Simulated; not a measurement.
The numbers below are computed, except where a source is named.
Exchange energies: the exact (Fock) value of the Kohn-Sham orbitals and density-functional approximations, as 100 (|E| - |E exact|)/|E exact|, negative where the magnitude is too small. Species: Hg [Hg]; No99+ [He] 2s1; Lr2+ [Rn] 5f14 7s1. Level of theory: non-relativistic Kohn-Sham, exchange-only B88, spin-polarised, spherical densities, point nucleus (a radial shooting solver on a logarithmic mesh with Libxc functionals). Every spin shell is full or empty, so the densities are truly spherical. Functionals are evaluated on that one density, not self-consistently.

| functional | Hg | No99+ | Lr2+ |
|---|---|---|---|
| exact (hartree) | -345.000 | -73.2729 | -519.442 |
| LDA | -3.77 | -13.16 | -3.36 |
| PBE | -0.31 | -1.40 | -0.30 |
| revPBE | -0.23 | -0.12 | -0.23 |
| RPBE | -0.20 | +0.15 | -0.20 |
| WC | -0.59 | -3.36 | -0.53 |
| AM05 | -3.58 | -10.31 | -3.20 |
| SOGGA | -1.77 | -5.79 | -1.59 |
| G96 | +0.49 | -0.18 | +0.51 |
| EV93 | -0.49 | +4.05 | -0.54 |
| SCAN | +0.08 | -0.27 | +0.01 |
| r2SCAN | -0.16 | -0.33 | -0.22 |
| Tao-Mo | -0.81 | +0.42 | -0.80 |
| TASK | -1.81 | -2.01 | -1.62 |
| MVS | +0.09 | -0.47 | +0.05 |

Cost: 3 timed runs behind this took 0.05 to 0.3 s of wall time each, on one thread (processor not recorded).
